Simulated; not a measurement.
Q: Coulomb parameter of the 4d shell of the ruthenium ion Ru+ in the model configuration [Kr] 4d5.5 5p1.5, as a second difference U = [E(n + 0.5) + E(n - 0.5) - 2 E(n)] / (0.5)^2 with all orbitals relaxed. "Bare": the charge of the atom changes with n. "Screened": the 5p shell takes up the change at fixed total charge, which measures U(4d,4d) + U(5p,5p) - 2 U(4d,5p). All-electron calculation, scalar-relativistic Kohn-Sham, LDA (Slater exchange, Perdew-Wang correlation), spin-unpolarised, spherical densities, finite nucleus; Fermi nuclear charge, rms radius 4.4809 fm. Program: a radial shooting solver on a logarithmic mesh with Libxc functionals. Estimate both.

A: U(bare) = 11.308 eV, U(screened by 5p) = 2.803 eV, against the Slater integral F0(4d,4d) = 16.286 eV with frozen orbitals.

Timing: 5 timed runs behind this needed 0.14 to 0.15 s of wall time each (median 0.15 s), on one thread (processor not recorded).
